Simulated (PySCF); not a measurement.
# The 19-electron isoelectronic series, non-relativistic

Calculated with PySCF 2.14 from differences of total energies of unrestricted determinants, without spin-orbit coupling. Each ion has its own even-tempered basis scaled to its charge (22s16p6d6f for the first); frozen: [Ne]. Ionisation energies in eV, correlation energies of the ion in mhartree.

```
  ion  configuration      UHF      LDA      PBE     PBE0   r2SCAN  MP2 (outer shells)  E_corr MP2  NIST (with spin-orbit, Breit and QED)
  Ca⁺  [Ar] 4s1 (2S)   11.314   12.115   11.990   11.875   11.673              11.793      -254.8                                 11.872
Kr¹⁷⁺  [Ar] 3d1 (2D)   640.45   641.88   642.09   642.03   642.37              640.65      -388.2                            640 ± 3 (t)
Mo²³⁺  [Ar] 3d1 (2D)   1081.2   1082.5   1082.9   1082.8   1083.3              1081.2      -419.4                           1082 ± 4 (t)
Cd²⁹⁺  [Ar] 3d1 (2D)   1631.2   1632.5   1633.0   1632.9   1633.5              1631.0      -448.7                           1635 ± 4 (t)
Xe³⁵⁺  [Ar] 3d1 (2D)   2290.5   2291.6   2292.3   2292.3   2293.0              2290.1      -477.3                           2300 ± 5 (t)
Nd⁴¹⁺  [Ar] 3d1 (2D)   3059.0   3059.9   3060.8   3060.7   3061.6              3058.3      -503.8                           3078 ± 4 (t)
Dy⁴⁷⁺  [Ar] 3d1 (2D)   3936.4   3937.1   3938.3   3938.2   3939.3              3935.5      -531.1                           3970 ± 4 (t)
Hf⁵³⁺  [Ar] 3d1 (2D)   4923.0   4923.6   4924.9   4924.8   4926.0              4921.9      -556.8                           4980 ± 5 (t)
Pt⁵⁹⁺  [Ar] 3d1 (2D)   6018.2   6018.6   6020.2   6020.1   6021.4              6016.9      -582.7                           6106 ± 7 (t)
Po⁶⁵⁺  [Ar] 3d1 (2D)   7222.6   7222.8   7224.7   7224.5   7226.0              7221.1      -609.3                          7350 ± 30 (t)
Th⁷¹⁺  [Ar] 3d1 (2D)   8535.9   8535.9   8538.1   8537.9   8539.5              8534.2      -637.7                          8720 ± 60 (t)
Pu⁷⁵⁺  [Ar] 3d1 (2D)   9471.7   9471.6   9473.9   9473.7   9475.4              9469.9      -655.6                         9700 ± 100 (t)
Fm⁸¹⁺  [Ar] 3d1 (2D)  10966.5  10966.1  10968.7  10968.5  10970.4             10964.4      -681.0                        11280 ± 160 (t)
Sg⁸⁷⁺  [Ar] 3d1 (2D)  12569.9  12569.4  12572.3  12572.1  12574.1             12567.6      -707.2                        12990 ± 250 (t)
```

Each ion has its own basis, so a series isn't perfectly smooth.

NIST values marked (s) are semi-empirical, (t) theoretical. Open shells are high-spin determinants of the terms that Hund's rules give.

All relativistic terms are absent from the calculated values; where these lie close to NIST, scalar and spin-orbit shifts of opposite sign can cancel.
